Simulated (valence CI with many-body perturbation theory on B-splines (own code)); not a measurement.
## Valence orbitals of Es92+

Calculated by relativistic CI+MBPT: five valence electrons over a frozen Dirac-Fock core [He], radial functions for each j: 9 s, 9 p, 8 d, 6 f, 3 g, 1 h, with the one-electron correlation potential Σ1 (screened to all orders), the two-electron term Σ2, the three-electron term Σ3, Breit, model QED; selected single and double excitations, second order for the rest (own B-spline code, finite nucleus).

No measured spectrum was set against this ion. As an estimate, large intervals hold to a few tenths of a per cent, small ones and those within an open d or f shell to about a per cent. Among the levels kept, up to 1500 cm⁻¹ of a level comes from second order outside the variational space, and about a tenth of that is noise between levels of different J, which matters for small intervals.

These are the spectroscopic orbitals of the CI (the correlating ones are not listed), shaped by the core and the other valence electrons. h is the expectation value of the core's Dirac-Fock operator, without the valence repulsion; Σ1 is computed up to l = 3 at one energy for each symmetry, that of its lowest orbital but kept below the first core excitation, so for empty shells it is not the orbital's own correlation shift; Breit and QED include the response of the core.

```tsv
Orbital	h (hartree)	Σ1 (cm⁻¹)	Breit (cm⁻¹)	QED (cm⁻¹)	⟨r⟩ (bohr)
2s1/2	-1453.6	-1987	359434	504528	0.04914
3s1/2	-616.56	-529	95882	141963	0.1189
4s1/2	-335.4	-209	36729	56949	0.2213
5s1/2	-209.78	-103	18014	28185	0.3559
2p1/2	-1441.8	-7275	740310	82751	0.03918
3p1/2	-613.37	-1756	186121	17645	0.1096
4p1/2	-334.13	-680	69293	6746	0.2125
5p1/2	-209.16	-332	33733	3282	0.3476
2p3/2	-1217.6	-2469	165971	90147	0.04972
3p3/2	-546.54	-619	49015	23993	0.1250
4p3/2	-306.38	-246	28854	9705	0.2332
5p3/2	-195.16	-122	14575	4861	0.3734
3d3/2	-545.52	-259	5682	984	0.1048
4d3/2	-305.95	-117	3176	914	0.2134
5d3/2	-194.95	-61.4	1448	567	0.3542
3d5/2	-529.63	-184	1673	7007	0.1095
4d5/2	-299.17	-82.0	947	3377	0.2192
5d5/2	-191.47	-42.9	447	1815	0.3611
4f5/2	-299.04	-17.5	30.6	-729	0.1878
5f5/2	-191.41	-10.2	25.6	-340	0.3301
4f7/2	-295.87	-15.3	9.4	733	0.1909
5f7/2	-189.77	-8.8	7.9	409	0.3336
5g7/2	-189.76		0.1	-248	0.2909
5g9/2	-188.8		0.0	198	0.2932
```

Among the shells of the start configuration 2s2 2p3, Σ1 is largest in size for 2p1/2, where it is 0.0023 % of h.

Lowest root of each symmetry, sizes in configuration state functions:

```json
{"J": "1/2", "Parity": "even", "Roots": "13", "Reference": "56", "Variational": "39989", "Second order": "102414", "Change by selected CI (cm⁻¹)": "-67165", "Change by second order (cm⁻¹)": "-62"}
{"J": "3/2", "Parity": "even", "Roots": "16", "Reference": "77", "Variational": "39999", "Second order": "234783", "Change by selected CI (cm⁻¹)": "-70037", "Change by second order (cm⁻¹)": "-590"}
{"J": "5/2", "Parity": "even", "Roots": "13", "Reference": "67", "Variational": "39990", "Second order": "306771", "Change by selected CI (cm⁻¹)": "-58060", "Change by second order (cm⁻¹)": "-738"}
{"J": "7/2", "Parity": "even", "Roots": "5", "Reference": "35", "Variational": "39988", "Second order": "212703", "Change by selected CI (cm⁻¹)": "-53982", "Change by second order (cm⁻¹)": "-338"}
{"J": "9/2", "Parity": "even", "Roots": "2", "Reference": "16", "Variational": "31112", "Second order": "107836", "Change by selected CI (cm⁻¹)": "-51386", "Change by second order (cm⁻¹)": "-17"}
{"J": "1/2", "Parity": "odd", "Roots": "12", "Reference": "66", "Variational": "40000", "Second order": "102345", "Change by selected CI (cm⁻¹)": "-55199", "Change by second order (cm⁻¹)": "-90"}
{"J": "3/2", "Parity": "odd", "Roots": "17", "Reference": "100", "Variational": "40000", "Second order": "233818", "Change by selected CI (cm⁻¹)": "-65923", "Change by second order (cm⁻¹)": "-274"}
{"J": "5/2", "Parity": "odd", "Roots": "11", "Reference": "85", "Variational": "39995", "Second order": "304109", "Change by selected CI (cm⁻¹)": "-51261", "Change by second order (cm⁻¹)": "-744"}
{"J": "7/2", "Parity": "odd", "Roots": "6", "Reference": "54", "Variational": "39985", "Second order": "262352", "Change by selected CI (cm⁻¹)": "-44422", "Change by second order (cm⁻¹)": "-577"}
{"J": "9/2", "Parity": "odd", "Roots": "2", "Reference": "22", "Variational": "39990", "Second order": "196678", "Change by selected CI (cm⁻¹)": "-39967", "Change by second order (cm⁻¹)": "-48"}
```

Time and hardware: the calculation behind this needed 3 min on one thread of Arm Neoverse V1. The host was shared with other jobs, which can slow a run.
